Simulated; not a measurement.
Gas-phase electronic energies from the program, PBE0-D4/def2-TZVP geometries. CBS: MP2 limit from def2 TZ/QZ plus the TZ coupled-cluster correction, frozen cores. This one scheme is used for every species. DFT in def2-TZVPP. B3LYP here is the variant with VWN-RPA as its local correlation; programs differ in this. For Se outer-core shells are correlated without core-valence functions, which leaves a few kJ/mol of doubt a bond. Scalar relativity is left out up to krypton. Each species was taken in one conformer, which may not be the lowest.

Reaction (redistribution): `C[Se][SiH3]` + `CO[SiH2]S` → `CO[SiH2][Se]C` + `[SiH3]S`

```csv
level,ΔE (kJ/mol)
B3LYP-D4,-3.1
PBE0,-0.3
B3LYP,0.5
CCSD/CBS(def2),-1.8
```

(1) What does CCSD(T)/CBS give? (Estimate.)

Largest T1 diagnostic among the species: 0.011.

Results:

(1) The program gave: -2.7 kJ/mol. The listed levels differ from it by -0.4, 2.4, 3.2, 0.9 kJ/mol.

In def2-TZVPP, CCSD(T) changes the Hartree–Fock value by −5.2 kJ/mol (the triples alone add −0.9 kJ/mol) and MP2 changes it by −5.6 kJ/mol. The D4 term adds −3.6 kJ/mol with B3LYP and −2.3 kJ/mol with PBE0; it sums over pairs of atoms, weighted by their polarisabilities, and B3LYP, whose exchange is more repulsive, gets the larger term.

CCSD(T)/CBS has its own doubt, a few kJ/mol and more with outer-core shells, so smaller differences from it don't rank the levels.

Wall-clock times of runs on species here (6 to 13 atoms): PBE0-D4/def2-TZVPP single point (4 runs), 2.4 to 7 s each on 2 threads, plus one NVIDIA H100 GPU for one of the runs; PBE0-D4/def2-TZVP vibrational analysis (3 runs), 28 s to 4 min each on 2 threads, plus one NVIDIA H100 GPU for one of the runs. The processor was AMD EPYC 7R13 (where recorded). Some hosts and some GPUs were shared, and the program was a development build.
